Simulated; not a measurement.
The numbers below are computed, except where a source is named.
The nobelium ion No3+, configuration [Rn] 5f13.

Code: a radial shooting solver on a logarithmic mesh with Libxc functionals. Model: Dirac Kohn-Sham, LDA (Slater exchange, Perdew-Zunger correlation), spin-unpolarised, spherical densities, point nucleus; open shells fill j = l - 1/2 first.

Energy parts (eV):
total: -1001171.84
kinetic: 1319462.37
electron-nucleus: -2669969.65
Hartree: 364712.95
exchange-correlation: -15377.51

Orbitals (lengths in bohr, moments of r in powers of bohr; <r^-3> diverges for s and p1/2; r(max) is where P^2 peaks; r(90%) holds 90 % of the orbital's charge):
orbital  occ.  eigenvalue (eV)  <r^-3>       <r^4>    r(max)  r(90%)  small-component weight
1s1/2       2        -149922.5       -   1.098e-07  0.006600  0.0217                1.64e-01
2s1/2       2        -29188.66       -  0.00001407   0.04104  0.0763                3.94e-02
2p1/2       2        -28221.57       -   7.778e-06   0.02830  0.0654                3.96e-02
2p3/2       4        -21728.62   51730  0.00001800   0.03865  0.0810                3.18e-02
3s1/2       2        -7619.286       -   0.0005012    0.1168   0.186                1.37e-02
3p1/2       2        -7183.113       -   0.0004171    0.1074   0.178                1.37e-02
3p3/2       4        -5646.810   13430   0.0007657    0.1277   0.207                1.14e-02
3d3/2       4        -4991.616    2417   0.0004712   0.09729   0.184                1.13e-02
3d5/2       6        -4701.749    1738   0.0005554    0.1025   0.191                1.07e-02
4s1/2       2        -2071.595       -    0.009702    0.2588   0.387                5.18e-03
4p1/2       2        -1870.153       -    0.009635    0.2540   0.387                5.07e-03
4p3/2       4        -1449.109    3750     0.01646    0.2922   0.442                4.18e-03
4d3/2       4        -1140.320   648.1     0.01626    0.2785   0.442                3.96e-03
4d5/2       6        -1066.668   451.3     0.01868    0.2890   0.458                3.76e-03
4f5/2       6        -659.3365   118.2     0.01692    0.2398   0.448                3.42e-03
4f7/2       8        -638.6281   109.0     0.01806    0.2443   0.455                3.34e-03
5s1/2       2        -503.2448       -      0.1542    0.5238   0.768                1.84e-03
5p1/2       2        -419.3119       -      0.1769    0.5337   0.796                1.73e-03
5p3/2       4        -307.6268   987.0      0.3079    0.6093   0.914                1.38e-03
5d3/2       4        -187.2478   147.4      0.4636    0.6419    1.02                1.15e-03
5d5/2       6        -170.8854   100.3      0.5442    0.6653    1.06                1.08e-03
5f5/2       6         -37.9108   14.85       2.881    0.7745    1.58                6.10e-04
5f7/2       7         -35.4413   13.22       3.349    0.7912    1.63                5.78e-04
6s1/2       2         -94.2197       -       3.641     1.092    1.70                4.50e-04
6p1/2       2         -68.7600       -       5.670     1.178    1.90                3.64e-04
6p3/2       4         -50.9644   145.9       11.68     1.396    2.28                2.51e-04

The highest occupied level is 5f7/2 at -35.441 eV. The density falls to 0.001 e/bohr^3 at r = 3.26 bohr.

Time and hardware: the run behind this took 0.2 s (wall time) on one thread (processor not recorded).
